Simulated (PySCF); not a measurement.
PySCF input (TPSSh/def2-TZVPD):

```python
from pyscf import gto, scf, dft

mol = gto.M(
    atom='''
    C     0.05865618   -0.88037539    0.07896597
    C    -1.20765746   -0.54490941    0.10147258
    F    -1.80648215    0.60630057    0.02029001
    Cl    1.33991758    0.29425739   -0.08387619
    H     0.37374817   -1.90737191    0.16065381
    ''',
    basis='def2-tzvpd',
    charge=0,
    spin=1,
    verbose=4,
)

mf = dft.UKS(mol, xc='tpssh').density_fit(auxbasis='def2-universal-jkfit')
mf.grids.level = 3
mf.conv_tol = 1e-9
mf.max_cycle = 100
mf.max_memory = 1500
mf.kernel()
if not mf.converged:
    mf = mf.newton()
    mf.kernel(mf.make_rdm1())
for _ in range(2):
    mo, _, stable, _ = mf.stability(return_status=True)
    if stable:
        break
    mf.kernel(mf.make_rdm1(mo, mf.mo_occ))
mf.analyze()
```

Output:

```
PySCF version 2.14.0

[INPUT] verbose = 4
[INPUT] num. atoms = 5
[INPUT] num. electrons = 39
[INPUT] charge = 0
[INPUT] spin (= nelec alpha-beta = 2S) = 1
[INPUT] symmetry False subgroup None
[INPUT] Mole.unit = angstrom
[INPUT] Symbol           X                Y                Z      unit          X                Y                Z       unit  Magmom
[INPUT]  1 C      0.058656180000  -0.880375390000   0.078965970000 AA    0.110844115713  -1.663668373907   0.149224056461 Bohr   0.0
[INPUT]  2 C     -1.207657460000  -0.544909410000   0.101472580000 AA   -2.282141851688  -1.029729547598   0.191755385353 Bohr   0.0
[INPUT]  3 F     -1.806482150000   0.606300570000   0.020290010000 AA   -3.413756512415   1.145742026468   0.038342561965 Bohr   0.0
[INPUT]  4 Cl     1.339917580000   0.294257390000  -0.083876190000 AA    2.532077255690   0.556065877229  -0.158503027472 Bohr   0.0
[INPUT]  5 H      0.373748170000  -1.907371910000   0.160653810000 AA    0.706281680857  -3.604410527589   0.303591701768 Bohr   0.0

nuclear repulsion = 134.70112069464
number of shells = 61
number of NR pGTOs = 242
number of NR cGTOs = 169
basis = def2-tzvpd
ecp = {}

******** <class 'pyscf.df.df_jk.DFUKS'> ********
method = DFUKS
initial guess = minao
damping factor = 0
level_shift factor = 0
DIIS = <class 'pyscf.scf.diis.CDIIS'>
diis_start_cycle = 1
diis_space = 8
diis_damp = 0
SCF conv_tol = 1e-09
SCF conv_tol_grad = None
SCF max_cycles = 100
direct_scf = False
number electrons alpha = 20  beta = 19
XC library pyscf.dft.libxc version 7.1.2
    S. Lehtola, C. Steigemann, M. J. T. Oliveira, and M. A. L. Marques,  SoftwareX 7, 1–5 (2018)
XC functionals = tpssh
    V. N. Staroverov, G. E. Scuseria, J. Tao, and J. P. Perdew,  J. Chem. Phys. 119, 12129 (2003)
radial grids:
    Treutler-Ahlrichs [JCP 102, 346 (1995); DOI:10.1063/1.469408] (M4) radial grids

becke partition: Becke, JCP 88, 2547 (1988); DOI:10.1063/1.454033
pruning grids: <function nwchem_prune>
grids dens level: 3
symmetrized grids: False
atomic radii adjust function: <function treutler_atomic_radii_adjust>
small_rho_cutoff = 0
Set gradient conv threshold to 3.16228e-05
tot grids = 71192
******** <class 'pyscf.df.df.DF'> ********
auxbasis = def2-universal-jkfit
init E= -637.32750909266
  alpha nocc = 20  HOMO = -0.220209344393052  LUMO = -0.0338206069994258
  beta  nocc = 19  HOMO = -0.271011418821764  LUMO = -0.220209344393049

WARN: HOMO -0.220209344393052 >= LUMO -0.220209344393049

[...]
  beta  nocc = 19  HOMO = -0.254324955651164  LUMO = -0.140086989596242
  HOMO = -0.254324955651  LUMO = -0.140086989596  gap/eV = 3.10857
Extra cycle  E= -636.842815819147  delta_E= 5.48e-11  |g|= 1.55e-05  |ddm|= 1.92e-05
converged SCF energy = -636.842815819147  <S^2> = 0.76362563  2S+1 = 2.0135795
uhf_internal: lowest eigs of H = [0.1261268  0.21732699 0.29329824]
<class 'pyscf.df.df_jk.DFUKS'> wavefunction is stable in the internal stability analysis
**** SCF Summaries ****
Total Energy =                        -636.842815819147290
Nuclear Repulsion Energy =             134.701120694639769
One-electron Energy =                -1144.745073217427262
Two-electron Energy =                  373.201136703640259
Two-electron Coulomb Energy =          423.104876947739172
DFT Exchange-Correlation Energy =      -49.903740244098913
HOMO-LUMO gap [eV] =                     3.108573392460150
**** MO energy ****
                             alpha | beta                alpha | beta
MO #1   energy= -101.396183769415  | -101.395513514668  occ= 1 | 1
MO #2   energy= -24.6761181864515  | -24.671245644917   occ= 1 | 1
MO #3   energy= -10.2427579866921  | -10.2256821674551  occ= 1 | 1
MO #4   energy= -10.1883694670469  | -10.1886563083099  occ= 1 | 1
MO #5   energy= -9.39680965391641  | -9.39624595519943  occ= 1 | 1
MO #6   energy= -7.14621338254736  | -7.14417951805304  occ= 1 | 1
MO #7   energy= -7.13518414822805  | -7.13506152134005  occ= 1 | 1
MO #8   energy= -7.1349893635132   | -7.13454182236617  occ= 1 | 1
MO #9   energy= -1.26934520807337  | -1.25964349032405  occ= 1 | 1
MO #10  energy= -0.865901702726021 | -0.860965665295367 occ= 1 | 1
MO #11  energy= -0.751147404814276 | -0.734672489928393 occ= 1 | 1
MO #12  energy= -0.616454722759421 | -0.607141082875529 occ= 1 | 1
MO #13  energy= -0.528017722986426 | -0.51206950640104  occ= 1 | 1
MO #14  energy= -0.496959980830877 | -0.489046981939474 occ= 1 | 1
MO #15  energy= -0.495267508473279 | -0.471831939246452 occ= 1 | 1
MO #16  energy= -0.441557406394916 | -0.433827778865802 occ= 1 | 1
MO #17  energy= -0.360321978840944 | -0.360953849608753 occ= 1 | 1
MO #18  energy= -0.317620804216223 | -0.313994579263786 occ= 1 | 1
MO #19  energy= -0.279303320399353 | -0.254324955651164 occ= 1 | 1
MO #20  energy= -0.262634151375519 | -0.140086989596242 occ= 1 | 0
MO #21  energy= -0.0240251937968566 | -0.00412041934556222 occ= 0 | 0
MO #22  energy= -0.00859721828645346 | -0.00227140617658524 occ= 0 | 0
MO #23  energy= 0.00881935891844563 | 0.0138836736707637 occ= 0 | 0
MO #24  energy= 0.0353104521984664 | 0.0402140417077248 occ= 0 | 0
MO #25  energy= 0.0491802327166305 | 0.0497980505809052 occ= 0 | 0
MO #26  energy= 0.0495184955626207 | 0.0537553421961949 occ= 0 | 0
MO #27  energy= 0.070711063919832  | 0.0821031064166052 occ= 0 | 0
MO #28  energy= 0.0809948671026519 | 0.0849409290172359 occ= 0 | 0
MO #29  energy= 0.0902119123451817 | 0.0933018600441048 occ= 0 | 0
MO #30  energy= 0.0987310556413037 | 0.101664131738934  occ= 0 | 0
MO #31  energy= 0.129393506927621  | 0.134901146716016  occ= 0 | 0
MO #32  energy= 0.139114247269426  | 0.142987762091509  occ= 0 | 0
MO #33  energy= 0.142524208544116  | 0.144656736579475  occ= 0 | 0
MO #34  energy= 0.157842613916042  | 0.163993500080152  occ= 0 | 0
MO #35  energy= 0.182808757997296  | 0.186217275831191  occ= 0 | 0
MO #36  energy= 0.205433965098514  | 0.205901879396911  occ= 0 | 0
MO #37  energy= 0.216737182564122  | 0.22322362892779   occ= 0 | 0
MO #38  energy= 0.219833553744185  | 0.225174962587171  occ= 0 | 0
MO #39  energy= 0.227839713845492  | 0.231604355667022  occ= 0 | 0
MO #40  energy= 0.241038045198436  | 0.245300190793928  occ= 0 | 0
MO #41  energy= 0.243565360481583  | 0.248199610712237  occ= 0 | 0
MO #42  energy= 0.249793327336392  | 0.255016643280818  occ= 0 | 0
MO #43  energy= 0.275618007107607  | 0.2833696993338    occ= 0 | 0
MO #44  energy= 0.289229719672442  | 0.291802539779141  occ= 0 | 0
MO #45  energy= 0.303001688120759  | 0.313369750515166  occ= 0 | 0
MO #46  energy= 0.314589984703633  | 0.318156707127245  occ= 0 | 0
MO #47  energy= 0.320259967830715  | 0.326105804311852  occ= 0 | 0
MO #48  energy= 0.335220651668879  | 0.338886518730035  occ= 0 | 0
MO #49  energy= 0.335568499757627  | 0.340745008131224  occ= 0 | 0
MO #50  energy= 0.355422246629257  | 0.366534817839344  occ= 0 | 0
MO #51  energy= 0.363790434476093  | 0.368457559908428  occ= 0 | 0
MO #52  energy= 0.39467972055408   | 0.397132950001878  occ= 0 | 0
MO #53  energy= 0.418537225880914  | 0.427819942312408  occ= 0 | 0
MO #54  energy= 0.443498776679798  | 0.450048634530544  occ= 0 | 0
MO #55  energy= 0.459020078019705  | 0.463849033191975  occ= 0 | 0
MO #56  energy= 0.475687734674637  | 0.487554379979745  occ= 0 | 0
MO #57  energy= 0.508494626158015  | 0.51293926636158   occ= 0 | 0
MO #58  energy= 0.509671765347093  | 0.520571498428648  occ= 0 | 0
MO #59  energy= 0.544296880782442  | 0.552021005324114  occ= 0 | 0
MO #60  energy= 0.554642130706517  | 0.555832912761949  occ= 0 | 0
MO #61  energy= 0.571306956265021  | 0.573351753004655  occ= 0 | 0
MO #62  energy= 0.573407620571594  | 0.576049473850561  occ= 0 | 0
MO #63  energy= 0.594383189649748  | 0.598084872063346  occ= 0 | 0
MO #64  energy= 0.60511625616941   | 0.608146865641443  occ= 0 | 0
MO #65  energy= 0.605120803647639  | 0.60837435058204   occ= 0 | 0
MO #66  energy= 0.618030417765229  | 0.621897521897432  occ= 0 | 0
MO #67  energy= 0.655344845597722  | 0.659891614705889  occ= 0 | 0
MO #68  energy= 0.663704004657265  | 0.667774424182692  occ= 0 | 0
MO #69  energy= 0.68910786897806   | 0.695001240479402  occ= 0 | 0
MO #70  energy= 0.69709696837021   | 0.697498765186371  occ= 0 | 0
MO #71  energy= 0.703792535332602  | 0.719243841296579  occ= 0 | 0
MO #72  energy= 0.746452854072648  | 0.753960163031089  occ= 0 | 0
MO #73  energy= 0.766862708568869  | 0.774297665575354  occ= 0 | 0
MO #74  energy= 0.780230434597219  | 0.795448545598727  occ= 0 | 0
MO #75  energy= 0.799613752848845  | 0.804193512446188  occ= 0 | 0
MO #76  energy= 0.828869794990403  | 0.833295826351115  occ= 0 | 0
MO #77  energy= 0.844437508707403  | 0.860902124321571  occ= 0 | 0
MO #78  energy= 0.882985719176699  | 0.888400095756357  occ= 0 | 0
MO #79  energy= 0.99203638908496   | 0.997954340754186  occ= 0 | 0
MO #80  energy= 1.00783508406845   | 1.01429778661965   occ= 0 | 0
MO #81  energy= 1.04086449212453   | 1.04951609022374   occ= 0 | 0
MO #82  energy= 1.05956662617137   | 1.08088871228472   occ= 0 | 0
MO #83  energy= 1.08846023575839   | 1.09983728784872   occ= 0 | 0
MO #84  energy= 1.22012841634463   | 1.22902818651542   occ= 0 | 0
MO #85  energy= 1.2470046969919    | 1.26003437933613   occ= 0 | 0
MO #86  energy= 1.2644801666839    | 1.27547166494249   occ= 0 | 0
MO #87  energy= 1.27804294406181   | 1.28791691564141   occ= 0 | 0
MO #88  energy= 1.33522643611625   | 1.35364301929897   occ= 0 | 0
MO #89  energy= 1.37494574883817   | 1.38470139925552   occ= 0 | 0
MO #90  energy= 1.48314132086693   | 1.49371883271638   occ= 0 | 0
MO #91  energy= 1.50202117916908   | 1.52366480447596   occ= 0 | 0
MO #92  energy= 1.69626892367364   | 1.72792506927989   occ= 0 | 0
MO #93  energy= 1.7246267447813    | 1.73564188027548   occ= 0 | 0
MO #94  energy= 1.76060150446186   | 1.7822998318934    occ= 0 | 0
MO #95  energy= 1.81204314736775   | 1.81974432270372   occ= 0 | 0
MO #96  energy= 1.85652647114814   | 1.85802578773754   occ= 0 | 0
MO #97  energy= 1.88169153060133   | 1.88673149856188   occ= 0 | 0
MO #98  energy= 1.91201638826996   | 1.91508754352156   occ= 0 | 0
MO #99  energy= 1.92175235265484   | 1.92321343329358   occ= 0 | 0
MO #100 energy= 1.92558573085237   | 1.92694858712181   occ= 0 | 0
MO #101 energy= 1.92607384317207   | 1.9333073304925    occ= 0 | 0
MO #102 energy= 1.9689729558165    | 1.97678394883446   occ= 0 | 0
MO #103 energy= 2.02424274693755   | 2.02907160277853   occ= 0 | 0
MO #104 energy= 2.08000150253926   | 2.08086332868479   occ= 0 | 0
```
